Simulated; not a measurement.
Reactions of CH6AlFSi, SMILES `C[SiH2][AlH][F]`.

Calculated with an electronic-structure code (gas phase, PBE0-D4/def2-TZVP geometries, no zero-point term in ΔE). CCSD(T)/CBS adds triple-zeta CCSD(T) − MP2 to the extrapolated MP2 energy (def2 sets, frozen cores). This one scheme is used for every species. Double bonds are as drawn, so ΔE can hold a change between cis and trans. For Se, Ti outer-core shells are correlated without core-valence functions, which leaves a few kJ/mol of doubt a bond. Scalar relativity is left out up to krypton. Each species was taken in one conformer, which may not be the lowest. Close contacts that the SMILES don't draw, and that count in the energies: Al···F 1.96 Å in `[F][AlH][SiH2][SiH2][AlH2]`; Cl···Al 2.46 Å in `C[SiH2][AlH][CH2]Cl`.

Question: Order these by ΔE at CCSD(T)/CBS, lowest first. (An estimate is asked.)
A. `C[SiH2][AlH][F]` + `C[SeH]` → `C[Se][AlH][F]` + `C[SiH3]`
B. `C[SiH2][AlH][F]` + `C/N=C\CCl` → `C[SiH2][AlH][CH2]Cl` + `C/N=C\F`
C. `C[SiH2][AlH][F]` + `[SH][Ti]([Cl])([Cl])[Cl]` → `C[SiH2][S][Ti]([Cl])([Cl])[Cl]` + `[F][AlH2]`
D. `C[SiH2][AlH][F]` + `C=CN[SiH2][AlH2]` → `[F][AlH][SiH2][SiH2][AlH2]` + `C=CNC`
E. `C[SiH2][AlH][F]` + `C=CCl` → `C=[C](Cl)[AlH][F]` + `C[SiH3]`
F. `C[SiH2][AlH][F]` + `CN[SiH3]` → `C[N]([SiH3])[AlH][F]` + `C[SiH3]`
G. `C[SiH2][AlH][F]` + `N[SiH2]F` → `C[SiH2]N[SiH2]F` + `[F][AlH2]`

Answer: A (-122.3 kJ/mol), F (-105.2 kJ/mol), C (-87.1 kJ/mol), G (-60.2 kJ/mol), E (-16.9 kJ/mol), D (+80.7 kJ/mol), B (+180.8 kJ/mol).

Largest T1 diagnostic: 0.026, for `[SH][Ti]([Cl])([Cl])[Cl]`, so its coupled-cluster energy is less sure.

Wall-clock times of runs on species here (4 to 13 atoms): PBE0-D4/def2-TZVP relaxation (19 runs), 1.4 s to 2.4 min each on 2 to 4 threads, plus one NVIDIA H100 GPU for one of the runs; PBE0-D4/def2-TZVP vibrational analysis (15 runs), 3 s to 3.9 min each on 2 to 4 threads, plus one NVIDIA H100 GPU for one of the runs. They ran on various AMD EPYC, Arm Neoverse and Intel Xeon processors (where recorded). Some hosts and some GPUs were shared, and the program was a development build.
